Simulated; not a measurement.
Gas-phase electronic energies from the program, PBE0-D4/def2-TZVP geometries. CBS: MP2 limit from def2 TZ/QZ plus the TZ coupled-cluster correction, frozen cores. DFT in def2-TZVPP. B3LYP here is the variant with VWN-RPA as its local correlation; programs differ in this. One conformer a species, not always the lowest.

Reaction (formal exchange of groups at the Si–C bond): `BC[SiH](O)F` + `OCOCO` → `OC[SiH](O)F` + `BCOCO`

```csv
level,ΔE (kcal/mol),difference from CCSD(T)/CBS
r2SCAN-D4,18.8,0.3
PBE0-D4,18.4,-0.1
B3LYP-D4,17.1,-1.4
ωB97M-V,18.1,-0.4
B2PLYP,17.8,-0.7
r2SCAN,18.7,0.2
PBE0,18.1,-0.4
B3LYP,16.6,-1.9
HF/def2-TZVPP,17.9,-0.6
MP2/def2-TZVPP,19.9,1.4
CCSD/def2-TZVPP,18.7,0.2
HF/def2-QZVPP,17.9,-0.6
MP2/def2-QZVPP,19.6,1.1
HF/CBS(def2),17.9,-0.6
MP2/CBS(def2),19.4,0.9
CCSD/CBS(def2),18.2,-0.3
CCSD(T)/CBS,18.5,0
```

Largest T1 diagnostic among the species: 0.012.

From PBE to PBE0 (25 % exact exchange), in def2-TZVPP and without D4, ΔE moves by +1.0 kcal/mol. In def2-TZVPP, CCSD(T) changes the Hartree–Fock value by +1.1 kcal/mol (the triples alone add +0.3 kcal/mol) and MP2 changes it by +2.0 kcal/mol.

CCSD(T)/CBS has its own doubt, a few kJ/mol and more with outer-core shells, so smaller differences from it don't rank the levels.

Wall times of runs on species here (10 to 12 atoms): PBE0-D4/def2-TZVPP single point (4 runs), 1.9 to 2.7 s each; CCSD(T)/def2-TZVPP single point (4 runs), 2 to 2.6 min each. They ran on 4 threads of Arm Neoverse V1 or Arm Neoverse V2. The hosts were shared, so the times are rough. The program was a development build.
